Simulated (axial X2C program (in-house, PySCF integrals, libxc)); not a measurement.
Excited states of LvF⁻ by EOM-EE-CCSD

Calculated with an in-house all-electron X2C program for linear molecules (integrals from PySCF): two-component X2C with atomic mean-field Coulomb and Gaunt terms, Gaussian nuclei, basis Lv dyall-acv3z, F dyall-av3z with contracted cores.

R = 2.389 Å (near the PBE0 minimum at charge -1 of the determinant lowest at the starting distance; the state shown can have its own minimum elsewhere).

Hartree–Fock spinors of LvF⁻ (one of each Kramers pair; a window near the gap, which can cut inner shells):

```csv
ω,occupied,ε (eV),character
1/2,yes,-21.66,"90% Lv s, 6% F p"
1/2,yes,-10.19,"63% Lv p, 36% F p"
3/2,yes,-8.30,96% F p
1/2,yes,-8.17,95% F p
1/2,yes,-7.25,"58% F p, 37% Lv p"
3/2,yes,-0.86,"92% Lv p, 4% F p, 3% Lv d"
1/2,no,3.32,"77% Lv p, 21% Lv s"
1/2,no,3.66,98% Lv p
3/2,no,3.95,100% Lv p
1/2,no,4.53,"72% Lv s, 23% Lv p, 4% Lv d"
1/2,no,5.62,"74% Lv p, 17% Lv d, 3% F p"
5/2,no,6.29,100% Lv d
```

Vertical excitation energies from the closed-shell determinant state of LvF⁻:

```csv
Ω,excitation (eV),cm⁻¹,hole of the leading pair,particle of the leading pair,weight of the pair (for Ω = 0 its time-reversed partner can hold as much again),singles weight
2,0.395,3183,92% Lv pπ,"51% Lv pσ, 25% Lv sσ, 16% Lv pπ",0.97,0.97
1,0.508,4098,91% Lv pπ,"53% Lv pσ, 19% Lv sσ, 19% Lv pπ",0.96,0.96
2,1.573,12684,91% Lv pπ,"45% Lv sσ, 32% Lv pπ, 13% Lv pσ",0.96,0.96
1,1.647,13285,91% Lv pπ,"42% Lv pπ, 36% Lv sσ, 16% Lv pσ",0.94,0.95
2,2.065,16652,91% Lv pπ,"49% Lv pπ, 20% Lv sσ, 16% Lv pσ",0.95,0.95
0⁻,2.092,16877,91% Lv pπ,98% Lv pπ,0.49,0.97
3,2.098,16920,91% Lv pπ,98% Lv pπ,0.97,0.98
1,2.137,17238,91% Lv pπ,"44% Lv pπ, 30% Lv sσ, 12% Lv pσ",0.93,0.95
```

This point took 68 s on 1 thread of Arm Neoverse V1, with other jobs on the host.

Reference electrons by ω block (each with its −ω partner): 1/2: 34, 3/2: 19, 5/2: 8, 7/2: 2. 14 electrons of LvF⁻ correlated (inner shells frozen), 88 natural virtual spinors (a truncated set); levels can be off by some tenths of an eV. Roots sought by Ω: (0: 5, 1: 4, 2: 3, 3: 1); rows need 60 % singles weight and stop where some Ω has no more roots. Missing are any skipped roots, higher Ω and states of a further excitation; these come out far too high here and may in truth be low or lowest. T1 of the reference 0.020 (Lee–Taylor). The highest Hartree–Fock level of the anion lies at -0.86 eV; relaxation, partly offset by correlation, puts the detachment threshold some tenths of an eV to over one eV lower in magnitude, and states above it are held by the basis set and are not bound. Number of frozen shells: Lv 6 s, 5 p, 4 d, 2 f; F 1 s.
